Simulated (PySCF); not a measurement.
Ranking problems on computed properties.

All species are isolated and taken at one optimised geometry, non-relativistic unless stated. Electronic properties by PySCF.

Dipoles, sizes and rotational constants follow the conformer. The torsions of the flexible species, by atom-mapped SMILES:
- `[CH2:1][O:2][SiH2:3]/[CH:4]=[N:5]/[CH3:6]`: C1–O2–Si3–C4 180°, O2–Si3–C4–N5 180°
- `[CH2:1]/[CH:2]=[CH:3]\[CH:4]1[SiH2:5][CH2:6][SiH2:7]1`: C2–C3–C4–Si5 54°
- `[CH3:1]/[C:2]([CH:3][Cl:4])=[CH:5]\[Cl:6]`: C1–C2–C3–Cl4 180°
- `[CH2:1][CH2:2][S:3]([CH3:4])(=[O:5])=[O:6]`: C1–C2–S3–C4 -60°
- `[CH:1]#[C:2][C@H:3]([SiH3:4])[CH2:5][CH2:6][SiH2:7]`: C2–C3–C5–C6 -65°, C3–C5–C6–Si7 -63°
- `[CH2:1]=[CH:2][CH2:3][O:4][SiH:5][NH2:6]`: C1–C2–C3–O4 -1°, C2–C3–O4–Si5 161°, C3–O4–Si5–N6 -51°, H–N6–Si5–O4 -43°, H–N6–Si5–O4 180°

Task: Rank by isotropic g value, lowest first (unrestricted B3LYP/pcH-1, mean-field spin–orbit at GFN2-xTB geometries).
A. `[SiH2]CC[C@H](C#C)[SiH3]` [radical]
B. `[CH2]CS(C)(=O)=O` [radical]
C. `[CH2]/C=C\C1[SiH2]C[SiH2]1` [radical]
D. `C/C([CH]Cl)=C\Cl` [radical]
E. `[CH2]O[SiH2]/C=N/C` [radical]
F. `C=CCO[SiH]N` [radical]

Result: F (2.00200), C (2.00279), B (2.00304), E (2.00321), A (2.00381), D (2.00654).

Task: Give the two extremes of that set as shifts from the free-electron value 2.002319.

Result: `C=CCO[SiH]N` [doublet state]: -320 ppm; `C/C([CH]Cl)=C\Cl` [doublet state]: +4220 ppm.

Task: Rank by smallest rotational constant, lowest first (GFN2-xTB).
A. `S(C[CH2])(=O)(=O)C` [radical]
B. `C#C[C@H]([SiH3])CC[SiH2]` [radical]
C. `[CH2]/C=C\C1[SiH2]C[SiH2]1` [radical]
D. `C=CCO[SiH]N` [radical]
E. `[CH2]O[SiH2]/C=N/C` [radical]
F. `C/C([CH]Cl)=C\Cl` [radical]

Result: B (0.815 GHz), F (0.921 GHz), E (1.060 GHz), C (1.276 GHz), D (1.332 GHz), A (2.277 GHz).

Run times: 6 timed runs behind this (inputs of 11 to 18 atoms) took 53 s to 2.1 min of wall time each (median 58 s), on one thread of Arm Neoverse V1 or Arm Neoverse V2. The hosts were shared with other jobs.
